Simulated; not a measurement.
Reactions of C10H9N (`Cc1ccc2ncccc2c1`).

Gas-phase electronic energies from the program, PBE0-D4/def2-TZVP geometries. CCSD(T)/CBS adds triple-zeta CCSD(T) − MP2 to the extrapolated MP2 energy (def2 sets, frozen cores). This one scheme is used for every species, atoms too. DFT in def2-TZVPP. Open shells (•) are unrestricted, without spin–orbit coupling. Spin–orbit coupling would lower the free atoms: a little for C.

| reaction | r2SCAN-D4 (kcal/mol) | B2PLYP (kcal/mol) | revPBE-D4 (kcal/mol) | PBE0-D4 (kcal/mol) |
| --- | --- | --- | --- | --- |
| `Cc1ccc2ncccc2c1` → 10 C• + 9 H• + N• | 2352.5 | 2318.5 | 2369.4 | 2379.5 |
| `Cc1ccc2ncccc2c1` → `Cc1ccnc2ccccc12` | -0.6 | -0.3 | -0.6 | -0.6 |
| `Cc1ccc2ncccc2c1` → `Cc1cccc2cccnc12` | -0.5 | -0.3 | -0.6 | -0.5 |
| `Cc1ccc2ncccc2c1` → `Cc1ccc2ccccc2n1` | -2.0 | -1.9 | -1.7 | -1.9 |

Q: Give the CCSD(T)/CBS values in the same order. (Estimate.)

A: The calculation gave: 2323.8, -0.8, -0.5, -1.9 kcal/mol.

Largest T1 diagnostic: 0.012, for `Cc1ccc2ccccc2n1`.

Wall times of runs on species here (20 atoms): revPBE-D4/def2-TZVPP single point (4 runs), 2.4 to 6 s each; CCSD(T)/def2-TZVPP single point (4 runs), 27 to 64 s each. They ran on one NVIDIA H100 GPU, with 4 threads of AMD EPYC 7R13. The hosts and some GPUs were shared, so the times are rough. The program was a development build.
